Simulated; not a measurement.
Po51+, configuration [Ar] 3d10 4s2 4p3 (the NIST ground configuration). Calculated with a radial shooting solver on a logarithmic mesh with Libxc functionals: non-relativistic Kohn-Sham, LB94 model potential, spin-polarised, spherical densities, point nucleus; open shells are filled with parallel spins first (spin-orbit coupling, left out, can overturn this in heavy ions); relativity is left out, which matters for an element this heavy.

Normalised radial functions P(r) = r R(r), r in bohr:

r	3d down	4s down	4p down
0.001384	0.0001	0.1806	0.0067
0.001759	0.0002	0.2222	0.0107
0.002218	0.0003	0.2690	0.0167
0.00282	0.0007	0.3241	0.0263
0.003585	0.0013	0.3841	0.0412
0.004557	0.0027	0.4457	0.0639
0.005793	0.0053	0.5024	0.0980
0.007364	0.0105	0.5437	0.1479
0.009362	0.0205	0.5546	0.2192
0.0119	0.0392	0.5152	0.3169
0.01513	0.0738	0.4037	0.4434
0.01923	0.1356	0.2025	0.5942
0.02445	0.2423	-0.0890	0.7508
0.03083	0.4104	-0.4251	0.8703
0.0392	0.6776	-0.7458	0.8969
0.04983	1.0586	-0.9014	0.7429
0.06335	1.5443	-0.7376	0.3436
0.08053	2.0695	-0.1836	-0.2788
0.1024	2.4981	0.6124	-0.9383
0.1301	2.6545	1.2248	-1.2802
0.1654	2.4137	1.1284	-0.9448
0.2103	1.8092	0.1353	0.1089
0.2674	1.0629	-1.2340	1.3646
0.3372	0.4744	-2.0077	2.0045
0.4286	0.1409	-1.7630	1.7157
0.5449	0.0257	-0.9307	0.9103
0.6927	0.0025	-0.2852	0.2861
0.8806	0.0001	-0.0460	0.0481
1.119	0.0000	-0.0034	0.0037

3d down: eigenvalue -5359.1 eV, 0 radial nodes, <r> = 0.153 bohr, 90 % of the charge inside 0.235 bohr. 4s down: eigenvalue -2994.3 eV, 3 radial nodes at r = 0.0229, 0.0854, 0.215 bohr, <r> = 0.359 bohr, 90 % of the charge inside 0.506 bohr. 4p down (empty): eigenvalue -2892.7 eV, 2 radial nodes at r = 0.0729, 0.206 bohr, <r> = 0.354 bohr, 90 % of the charge inside 0.503 bohr.

The run behind this needed 0.1 s of wall time on one thread (processor not recorded).
